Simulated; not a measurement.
Results of a calculation; reference values are marked as such.
Coulomb parameter of the 5f shell of the uranium ion U+ in the model configuration [Rn] 5f3.5 7s1.5, as a second difference U = [E(n + 0.25) + E(n - 0.25) - 2 E(n)] / (0.25)^2 with all orbitals relaxed. "Bare": the charge of the atom changes with n. "Screened": the 7s shell takes up the change at fixed total charge, which measures U(5f,5f) + U(7s,7s) - 2 U(5f,7s). Code: a radial shooting solver on a logarithmic mesh with Libxc functionals. Model: scalar-relativistic Kohn-Sham, BLYP, spin-unpolarised, spherical densities, finite nucleus; Fermi nuclear charge, rms radius 5.8571 fm.

\begin{tabular}{lrr}
case & configuration & E - E(n) (eV) \\ \hline
start & [Rn] 5f3.5 7s1.5 & 0.000 \\
bare +0.25 & [Rn] 5f3.75 7s1.5 & -1.761 \\
bare -0.25 & [Rn] 5f3.25 7s1.5 & 2.426 \\
screened +0.25 & [Rn] 5f3.75 7s1.25 & 0.315 \\
screened -0.25 & [Rn] 5f3.25 7s1.75 & -0.131 \\
\end{tabular}

U(bare) = 10.653 eV, U(screened by 7s) = 2.932 eV, against the Slater integral F0(5f,5f) = 16.500 eV with frozen orbitals.

Timing: 5 timed runs behind this took 0.24 to 0.25 s of wall time each (median 0.25 s), on one thread (processor not recorded).
